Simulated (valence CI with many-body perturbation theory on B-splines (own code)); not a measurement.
## Forbidden lines of No89+

Computed by valence CI with perturbative core correlation (CI+MBPT): three valence electrons over a frozen Dirac-Fock core [Ne], a basis of 11 s, 11 p, 10 d, 8 f, 5 g, 2 h functions for each j, with the one-electron correlation potential Σ1 (screened to all orders), the two-electron term Σ2, the three-electron term Σ3, Breit, model QED; selected single and double excitations, second order for the rest, scaled by the run's own slope (own B-spline code, finite nucleus).

No measured spectrum was set against this ion. As an estimate, large intervals hold to a few tenths of a per cent, small ones and those within an open d or f shell to about a per cent.

Lines 1 to 22 of 22 in falling wavelength, among levels below 7999.3 eV, chosen from the decays that carry over 1 % of a level's rate. Wavelengths and rates use the calculated energies. Electric multipoles are in the length gauge with retardation, E1 and E2 with the static RPA response of the core. M1 uses the relativistic operator with retardation. S is in atomic units (e²a₀⁴ for E2 and M2, e²a₀⁶ for E3), for M1 in squared Bohr magnetons. Weak lines are less certain than strong ones. Lines between different terms over intervals too small for the method are left out, as are lines whose strength nearly cancels. The highest levels of a list are the least certain.

Levels are named by their leading jj configuration (3d3/2^4 stands for four electrons in 3d with j = 3/2), which in mixed levels can hold well under half, so a name can repeat and another be missing. Letters in brackets count levels of one name in rising energy.

```
λ vac (Å)                       Upper                       Lower  Type   A (s⁻¹)  S (a.u.)
    7.092      (3s 3p3/2 3d5/2) J=9/2      (3s 3p1/2 3d5/2) J=7/2    M1  2.42e+10  3.20e+00
    7.092      (3s 3p3/2 3d5/2) J=9/2      (3s 3p1/2 3d5/2) J=7/2    E2  1.06e+09  1.70e-04
    7.073  (3s 3p1/2 3p3/2) J=3/2 [a]          (3s 3p1/2^2) J=1/2    M1  2.54e+10  1.33e+00
    6.994      (3s 3p3/2 3d5/2) J=9/2  (3s 3p1/2 3d5/2) J=5/2 [a]    E2  2.02e+09  3.02e-04
    6.958      (3s 3p1/2 3p3/2) J=5/2          (3s 3p1/2^2) J=1/2    E2  2.74e+09  2.39e-04
    6.875          (3s^2 3p3/2) J=3/2          (3s^2 3p1/2) J=1/2    M1  2.44e+10  1.18e+00
    6.875          (3s^2 3p3/2) J=3/2          (3s^2 3p1/2) J=1/2    E2  3.40e+09  1.86e-04
    5.259  (3s 3p1/2 3d3/2) J=3/2 [a]          (3s^2 3p1/2) J=1/2    E2  2.18e+09  3.13e-05
    5.191      (3s 3p1/2 3d3/2) J=5/2          (3s^2 3p1/2) J=1/2    E2  8.41e+09  1.70e-04
    5.132       (3p1/2^2 3d3/2) J=3/2          (3s 3p1/2^2) J=1/2    E2  1.32e+10  1.68e-04
    4.459          (3s 3d5/2^2) J=7/2          (3s^2 3d5/2) J=5/2    E2  5.47e+10  6.89e-04
    4.453       (3p1/2 3d5/2^2) J=5/2  (3s 3p1/2 3d5/2) J=5/2 [b]    E2  3.52e+10  3.30e-04
    4.451       (3p1/2 3d5/2^2) J=9/2      (3s 3p1/2 3d5/2) J=7/2    E2  3.23e+10  5.04e-04
    4.448  (3s 3p1/2 3d5/2) J=5/2 [b]          (3s^2 3p1/2) J=1/2    E2  3.07e+10  2.86e-04
    4.443   (3p1/2 3d3/2 3d5/2) J=9/2      (3s 3p1/2 3d3/2) J=5/2    E2  2.48e+10  3.83e-04
    4.442      (3s 3p1/2 3d5/2) J=3/2          (3s^2 3p1/2) J=1/2    E2  3.36e+10  2.07e-04
    4.427       (3p1/2^2 3d5/2) J=5/2          (3s 3p1/2^2) J=1/2    E2  2.64e+10  2.41e-04
    4.426       (3p1/2 3d5/2^2) J=7/2  (3s 3p1/2 3d5/2) J=5/2 [a]    E2  3.27e+10  3.97e-04
    4.396   (3p1/2 3d3/2 3d5/2) J=1/2  (3s 3p1/2 3d3/2) J=3/2 [a]    E2  2.32e+10  6.81e-05
    2.358          (3s^2 4p1/2) J=1/2          (3s^2 3p3/2) J=3/2    E2  1.56e+12  2.04e-04
    2.071          (3s^2 4p3/2) J=3/2          (3s^2 3p3/2) J=3/2    E2  8.61e+11  1.17e-04
    1.591          (3s^2 4p3/2) J=3/2          (3s^2 3p1/2) J=1/2    E2  9.17e+11  3.34e-05
```

Timing: the calculation behind this took 52 s of wall time on one thread of Intel Xeon Platinum 8559C (Emerald Rapids). The host was shared, so the time is rough.
